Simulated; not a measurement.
The numbers below are computed, except where a source is named.
Neutral titanium, 22 electrons, occupied as [Ar] 3d2 4s2 (the NIST ground configuration). Code: a radial shooting solver on a logarithmic mesh with Libxc functionals. Model: Dirac Kohn-Sham, B86b exchange with PBE correlation, spin-unpolarised, spherical densities, point nucleus; open shells fill j = l - 1/2 first.

Radial electron density D(r) = 4 pi r^2 rho(r):

r (bohr),D(r) (e/bohr)
0.008891,5.045
0.01011,6.158
0.01158,7.549
0.01326,9.170
0.0152,11.02
0.01741,13.08
0.01995,15.32
0.02285,17.65
0.02618,19.98
0.03,22.16
0.03437,24.02
0.03937,25.39
0.04511,26.11
0.05168,26.08
0.05921,25.30
0.06784,23.91
0.07772,22.21
0.08904,20.64
0.102,19.67
0.1169,19.68
0.1339,20.84
0.1534,22.94
0.1744,25.27
0.1998,27.31
0.2289,28.04
0.2622,26.85
0.3004,23.69
0.3442,19.16
0.3943,14.36
0.4517,10.48
0.5175,8.331
0.5929,8.008
0.6793,8.886
0.7783,9.945
0.8917,10.29
1.022,9.542
1.17,7.880
1.341,5.840
1.536,3.965
1.76,2.578
2.016,1.728
2.31,1.284
2.647,1.061
3.008,0.9168
3.446,0.7543
3.948,0.5673
4.524,0.3792
5.183,0.2219
5.938,0.1127
6.803,0.04912
7.794,0.01803
8.929,0.005457
10.23,0.001329
11.72,0.0002544

D(r) has 3 maxima, at r = 0.0481, 0.227, 0.871 bohr, and minima at 0.109, 0.570 bohr, inside which lie 2.13, 10.44 electrons.

Time and hardware: the calculation behind this needed 0.14 s of wall time on one thread of Arm Neoverse N1. The host was shared, so the time is rough.
